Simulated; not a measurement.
Single points on the cluster BeC4.

```yaml
crystal:
  periodic: [false, false, false]
  atoms:
    - {symbol: Be, position_ang: [0.158321, -0.910989, -0.012615]}
    - {symbol: C, position_ang: [-1.543916, -0.477115, -0.009678]}
    - {symbol: C, position_ang: [0.581235, 0.779098, 0.012133]}
    - {symbol: C, position_ang: [1.614412, 0.071594, 0.004066]}
    - {symbol: C, position_ang: [-0.810042, 0.537412, 0.006093]}
basis:
  gaussian: {orbitals: def2-TZVP, initial_orbitals: start.molden}
hamiltonian: {xc: {name: B97M-V}}
scf: {omitted_lower_state_checks: [starts]}
output: {orbitals: {seedname: orbitals}}
```

The file start.molden holds the orbitals of an earlier run on this structure, at another level or in another basis.

```sh
$ dft run in.yaml --threads 4 --pin off --events-out ev --progress --plain --max-ram 3916MiB
```

Output, abridged:

```
Functional definition: B97M-V
  name "B97M-V"
  cite "Mardirossian & Head-Gordon, J. Chem. Phys. 142, 074111 (2015) doi:10.1063/1.4907719"
  cite "Becke, J. Chem. Phys. 107, 8554 (1997) doi:10.1063/1.475007"
  cite "Vydrov & Van Voorhis, J. Chem. Phys. 133, 244103 (2010) doi:10.1063/1.3521275"
  # Of w^i u^j: cxij and so on, Table III.
  parameter cx00 = 1.000
  parameter cx01 = 1.308
  parameter cx02 = 1.901
  parameter cx10 = 0.416
  parameter cx11 = 3.070
  parameter css00 = 1.000
  parameter css02 = -1.855
  parameter css10 = -5.668
  parameter css32 = -20.497
  parameter css42 = -20.364
  parameter cos00 = 1.000
  parameter cos01 = 1.573
  parameter cos03 = -6.298
  parameter cos10 = 2.535
  parameter cos32 = -6.427
  parameter b = 6.0
  parameter c = 0.01
  gx(w, u) = cx00 + cx01*u + cx02*u^2 + (cx10 + cx11*u)*w
  gss(w, u) = css00 + css02*u^2 + css10*w + (css32*w^3 + css42*w^4)*u^2
  gos(w, u) = cos00 + cos01*u + cos03*u^3 + cos10*w + cos32*w^3*u^2
  exchange = spin_sum(e_x_unif_s*gx(b97_w, b97_u_x))
  correlation = spin_sum(e_c_pw_mod_same_spin*gss(b97_w, b97_u_same))
      + integral(e_c_pw_mod_opposite_spin*gos(b97_w_opposite, b97_u_opposite)) + vv10(b, c)
these checks for a lower state are left out or cut short: starts
861 factors; their error is unknown
mean field evaluation 1: about -4544.3987 eV, gradient 1.2e1 eV
mean field evaluation 2: about -4544.5006 eV, gradient 1.5e-1 eV
mean field evaluation 4: about -4544.4934 eV, gradient 1.3e-3 eV
mean field -4544.49340734 eV, -167.0070523513 hartree, gradient 3.8e-5 eV, S^2 0.000000; 0 other end points of the search recorded, 0 dependent functions left out
reference -4544.49346369 eV, -167.0070544223 hartree; 14, 14 occupied and 129, 129 virtual orbitals, 861 factors
Total energy: -4544.49346369 eV, -167.0070544223 hartree
Checks for a lower state left out: starts
```

Run time 3.1 s (4 threads of Arm Neoverse V1 on a shared host).

As the first input, with `hamiltonian: {xc: pbe}`, `correlation: {method: rpa}` and without the key `output` (abridged; 1.5 s):

```
Functional definition: PBE
mean field -4537.57165560 eV, -166.7526826668 hartree, gradient 3.5e-6 eV, S^2 0.000000
4 core orbitals not correlated: weight in the atoms' cores, before any rotation towards them, 1.000 or more for the frozen orbitals, at most 0.000 for the correlated occupied ones
Total energy: -4541.32449471 eV, -166.8905969602 hartree
Checks for a lower state left out: starts
```

The first input with `gaussian: {orbitals: def2-TZVPD, initial_orbitals: start.molden}`, `correlation: {method: ccsd_t}` and without the key `hamiltonian` (abridged; 17 s):

```
Functional definition: HF
mean field -4514.38960750 eV, -165.9007581124 hartree, gradient 8.2e-6 eV, S^2 0.000000; unrestricted orbitals would lower it
4 core orbitals not correlated: weight in the atoms' cores, before any rotation towards them, 1.000 or more for the frozen orbitals, at most 0.000 for the correlated occupied ones
second order -17.93566499 eV of doubles, -0.00000000 eV of singles
cycle   1  -17.23916901 eV  change    7.0e-1 eV  update   1.4e-1
cycle   2  -17.89754820 eV  change   -6.6e-1 eV  update   5.0e-2
cycle   3  -18.06533891 eV  change   -1.7e-1 eV  update   2.9e-2
cycle   4  -18.06096154 eV  change    4.4e-3 eV  update   1.2e-2
cycle   5  -18.06409159 eV  change   -3.1e-3 eV  update   7.5e-3
cycle   6  -18.06657633 eV  change   -2.5e-3 eV  update   2.5e-3
cycle   7  -18.06453362 eV  change    2.0e-3 eV  update   1.0e-3
cycle   8  -18.06423946 eV  change    2.9e-4 eV  update   3.7e-4
cycle   9  -18.06429933 eV  change   -6.0e-5 eV  update   1.2e-4
cycle  10  -18.06422048 eV  change    7.9e-5 eV  update   4.2e-5
cycle  11  -18.06424169 eV  change   -2.1e-5 eV  update   1.8e-5
cycle  12  -18.06425454 eV  change   -1.3e-5 eV  update   7.8e-6
perturbative correction -1.20903113 eV, -0.0444310744 hartree
Total energy: -4533.66289317 eV, -166.6090382969 hartree
Checks for a lower state left out: starts
```

First input, but with `hamiltonian: {xc: {name: BHLYP}, dispersion: d4}` (abridged; 1.1 s):

```
Functional definition: BHLYP
mean field -4540.58061895 eV, -166.8632600302 hartree, gradient 1.6e-5 eV, S^2 0.000000
Total energy: -4540.72460738 eV, -166.8685515076 hartree
Checks for a lower state left out: starts
```

As the first input, with `hamiltonian: {xc: {name: LC-wPBE}}` (abridged; 1 s):

```
Functional definition: LC-wPBE
mean field -4538.96537399 eV, -166.8039008727 hartree, gradient 2.4e-5 eV, S^2 0.000000
Total energy: -4538.96537399 eV, -166.8039008729 hartree
Checks for a lower state left out: starts
```

As the first input, with `gaussian: {orbitals: STO-3G}`, `hamiltonian: {xc: hf}` (abridged; 0.1 s):

```
Functional definition: HF
mean field -4453.91676140 eV, -163.6784220081 hartree, gradient 7.9e-6 eV, S^2 0.000000
Total energy: -4453.91676140 eV, -163.6784220081 hartree
Checks for a lower state left out: starts
```

As the first input, with `correlation: {method: mp2}` and without the key `hamiltonian` (abridged; 0.85 s):

```
Functional definition: HF
mean field -4514.36370695 eV, -165.8998062849 hartree, gradient 2.1e-6 eV, S^2 0.000000; unrestricted orbitals would lower it
4 core orbitals not correlated: weight in the atoms' cores, before any rotation towards them, 1.000 or more for the frozen orbitals, at most 0.000 for the correlated occupied ones
second order -17.86513240 eV of doubles, -0.00000000 eV of singles
Total energy: -4532.22883935 eV, -166.5563377912 hartree
Checks for a lower state left out: starts
```

Geometry: PBE0-D4/def2-TZVP.

LC-ωPBE has ω = 0.4 bohr⁻¹. Correlated methods freeze 4 core orbitals. At CCSD(T)/def2-TZVPD T1 of the charge 0 singlet is large (up to 0.024), so the single-reference result is doubtful. At CCSD(T)/def2-TZVPD, MP2/def2-TZVP the restricted singlet (for correlated methods, its reference) is unstable: a solution with broken spin symmetry lies lower. The restricted singlet is unstable towards broken spin symmetry in Hartree–Fock (as tested in another run); at HF/STO-3G this wasn't settled. The structure comes from a short search, and lower isomers may exist.
